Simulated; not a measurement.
Results of a calculation; reference values are marked as such.
Ionisation ladder of cobalt, from Co3+ to Co14+. Each ion is in the ground configuration listed by NIST, and IE = E(next ion) - E(this ion). Level of theory: non-relativistic Kohn-Sham, r2SCAN, spin-polarised, spherical densities, point nucleus; open shells are filled with parallel spins first; meta-GGA in the generalised Kohn-Sham scheme (a radial shooting solver on a logarithmic mesh with Libxc functionals).

species,configuration,E (hartree),"IE, Delta-SCF (eV)",-e(HOMO) (eV),HOMO,<r> HOMO (bohr),"IE, NIST (eV)",kind,error (eV)
Co3+,[Ar] 3d6,-1380.53064,51.080,41.727,3d down,0.957,51.3,semi-emp.,-0.190
Co4+,[Ar] 3d5,-1378.65351,80.720,69.397,3d up,0.862,79.5,semi-emp.,+1.220
Co5+,[Ar] 3d4,-1375.68709,104.61,92.363,3d up,0.818,102.0,semi-emp.,+2.6
Co6+,[Ar] 3d3,-1371.84265,130.24,117.15,3d up,0.780,128.9,semi-emp.,+1.3
Co7+,[Ar] 3d2,-1367.05659,157.42,143.58,3d up,0.748,158,semi-emp.,-0.4
Co8+,[Ar] 3d1,-1361.27143,186.00,171.49,3d up,0.720,186.1,exp.,-0.1
Co9+,[Ar],-1354.43606,276.19,261.78,3p,0.717,275.4,semi-emp.,+0.8
Co10+,[Ne] 3s2 3p5,-1344.28620,305.16,290.65,3p down,0.704,305.3,semi-emp.,-0.2
Co11+,[Ne] 3s2 3p4,-1333.07189,334.00,319.67,3p down,0.692,336.1,semi-emp.,-2.1
Co12+,[Ne] 3s2 3p3,-1320.79778,376.83,361.02,3p up,0.675,379,semi-emp.,-1.7
Co13+,[Ne] 3s2 3p2,-1306.94957,408.51,392.66,3p up,0.665,410,semi-emp.,-1.5
Co14+,[Ne] 3s2 3p1,-1291.93725,439.97,424.35,3p up,0.654,441,semi-emp.,-1.1

Reference values: NIST Atomic Spectra Database (exp. = measured, semi-emp. = semi-empirical, theory = theoretical value adopted there). Errors are taken from the NIST values before rounding. The ionisation energy per charge of the ion left behind rises most, in proportion, at Co9+ ([Ar]), from 20.667 to 27.619 eV. Against the entries that are not theoretical the mean signed error is +0.2 % and the largest +2.6 %. Open shells are spherical and high-spin; term and fine-structure splittings are not resolved.

Time and hardware: 13 timed runs behind this took 0.1 to 5.4 s of wall time each (median 0.14 s), on one thread (processor not recorded).
